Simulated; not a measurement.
Reaction (redistribution): `C[O][AlH][SH]` + `[OH][Ti]([F])([F])[SeH]` → `C[O][AlH][SeH]` + `[OH][Ti]([F])([F])[SH]`

Computed with an electronic-structure code on PBE0-D4/def2-TZVP structures; ΔE is electronic, products minus reactants. CCSD(T)/CBS adds triple-zeta CCSD(T) − MP2 to the extrapolated MP2 energy (def2 sets, frozen cores). DFT in def2-TZVPP. For Se, Ti outer-core shells are correlated without core-valence functions, which leaves a few kJ/mol of doubt a bond. Scalar relativity is left out up to krypton. One conformer a species, not always the lowest.

```
                  species  PBE energy (Eh)
          `C[O][AlH][SH]`       -756.65949
`[OH][Ti]([F])([F])[SeH]`      -3526.68654
         `C[O][AlH][SeH]`      -2759.81786
 `[OH][Ti]([F])([F])[SH]`      -1523.52804
```

Q: Work out ΔE.

A: ΔE = (-2759.81786) + (-1523.52804) − (-756.65949) − (-3526.68654) = 0.00013 Eh = +0.3 kJ/mol. CCSD(T)/CBS gives +0.5 kJ/mol.

Largest T1 diagnostic among the species: 0.024, so the coupled-cluster value is less sure than usual.

Wall-clock times of runs on species here (7 to 9 atoms): PBE0-D4/def2-TZVPP single point (4 runs), 1.4 to 6 s each on 2 to 4 threads; PBE0-D4/def2-TZVP vibrational analysis, 54 s on 2 threads. They ran on AMD EPYC 7R13 or Arm Neoverse V2 (where recorded). Some hosts were shared, so the times are rough. The program was a development build.
